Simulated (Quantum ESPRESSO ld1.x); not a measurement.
The numbers below are computed, except where a source is named.
All-electron atom: Fm XXXIX in [Kr] 4d10 4f14 5s2. Level of theory: Dirac Kohn-Sham, PBEsol, spin-unpolarised, spherical densities, point nucleus (ld1.x of Quantum ESPRESSO 7.5).

Spin-orbit splittings of the eigenvalues, e(l+1/2) - e(l-1/2), with zeta = 2 splitting/(2l+1) and mean radii in bohr:

| shell | occ. | splitting (eV) | zeta (eV) | <r> j=l-1/2 | <r> j=l+1/2 |
|---|---|---|---|---|---|
| 2p | 6 | 5859 | 3906 | 0.03947 | 0.05087 |
| 3p | 6 | 1386 | 923.7 | 0.1206 | 0.1408 |
| 3d | 10 | 266.5 | 106.6 | 0.1207 | 0.1265 |
| 4p | 6 | 386.7 | 257.8 | 0.2727 | 0.3095 |
| 4d | 10 | 69.95 | 27.98 | 0.3014 | 0.3115 |
| 4f | 14 | 20.11 | 5.747 | 0.2902 | 0.2949 |

Timing: the run behind this took 0.67 s of wall time on one thread (processor not recorded).
